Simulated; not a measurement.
# Abstraction of F: C2HF3Ge + SiH3(SiH2) → C2HF2Ge + SiH2(SiH3)F

Species: C2HF3Ge `C#[C][Ge]([F])([F])[F]`, singlet; SiH3(SiH2), doublet; C2HF2Ge `C#[C][Ge]([F])[F]`, doublet; SiH2(SiH3)F, singlet. A radical takes F: the energy is the difference in strength between the Ge–F bond broken and the Si–F bond made.

Shapes, held fixed at every level: PBE0-D4/def2-TZVP. Programs: an electronic-structure code. The zero-point and thermal change to 298 K, harmonic and unscaled (PBE0-D4/def2-TZVP), is +3.2 kJ/mol.

| level | kind | ΔH(298 K) (kJ/mol) | less CCSD(T)/def2-TZVPP |
| --- | --- | --- | --- |
| PBE-D4/def2-TZVPP | GGA | -63.6 | -17.9 |
| r2SCAN-D4/def2-TZVPP | meta-GGA | -56.5 | -10.8 |
| r2SCAN0-D4/def2-TZVPP | global hybrid | -53.1 | -7.4 |
| wB97M-V/def2-TZVPP | range-separated hybrid | -68.0 | -22.3 |
| wB97X-V/def2-TZVPP | range-separated hybrid | -59.7 | -14.0 |
| B2PLYP/def2-TZVPP | double hybrid | -62.7 | -17.0 |
| CCSD(T)/def2-TZVPP | coupled cluster or CI | -45.7 | 0.0 |

The highest level, CCSD(T)/def2-TZVPP, gives ΔH(298 K) = -45.7 kJ/mol; the levels span -68.0 to -45.7. The column of differences is taken from that level and isn't an error. No measured value is set beside it here. Open shells run unrestricted. Relativity is left out for Ge. Outer-core shells of Ge are correlated, in sets that cover them unevenly. CCSD(T)/def2-TZVPP lies outside the range of all other levels here, so it shouldn't be taken on trust.

Time and hardware: 32 timed runs behind this (inputs of 6 to 8 atoms) took 1.4 s to 3.3 min of wall time each (median 6.3 s), on 2 to 4 threads of Arm Neoverse V1 (where recorded). For example: PBE-D4/def2-TZVPP single point (4 runs), 1.4 to 3.9 s each; CCSD(T)/def2-TZVPP single point (4 runs), 13 s to 3.3 min each. This isn't a like-for-like benchmark. Some hosts were shared, so the times are rough. The program was a development build.
